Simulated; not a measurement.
The cluster Si₂C₂⁻. Total charge -1; doublet. Geometry PBE-D4/def2-TZVP, that of the neutral singlet; atoms count from 1.

Cartesian coordinates in Å:
```
Si 0.667 -1.552 0.167
Si -0.666 1.552 -0.166
C 0.211 0.017 -0.692
C -0.213 -0.017 0.691
```

The highest occupied level of the charge -1 doublet lies above zero (up to 0.27 eV). By energy differences its removal costs 1.44 eV (vertical, to the charge 0 singlet, at PBE0-D4/def2-TZVPD); a positive level beside a positive removal energy at the same level points to self-interaction error. The structure comes from a short search, and lower isomers may exist.

Estimate the Mulliken populations from the PBE0/def2-TZVPD orbitals of the program.


| atom | charge (e) | spin (α − β) |
| --- | --- | --- |
| Si1 | -0.40 | 0.59 |
| Si2 | -0.40 | 0.59 |
| C3 | -0.10 | -0.09 |
| C4 | -0.10 | -0.09 |
Mulliken values and Mayer orders depend strongly on the basis. With diffuse functions, as here, like atoms can get unlike values, and bond orders can come out too low or too high.

Where does the spin sit?

Summed by element: Si 1.17, C -0.17, of 1 unpaired in all. Largest on single atoms: Si2 0.59, Si1 0.59, C3 -0.09.

And the Mayer bond orders between bonded heavy atoms (over 0.3)?

Si1–C3 0.78 (1.85 Å); Si1–C4 0.78 (1.85 Å); Si2–C3 0.78 (1.85 Å); Si2–C4 0.78 (1.85 Å); C3–C4 1.28 (1.45 Å). Values over 0.3 also appear between atoms too far apart for a bond (Si1–Si2 0.49 at 3.39 Å); they arise where an orbital or an unpaired electron spreads over both atoms.
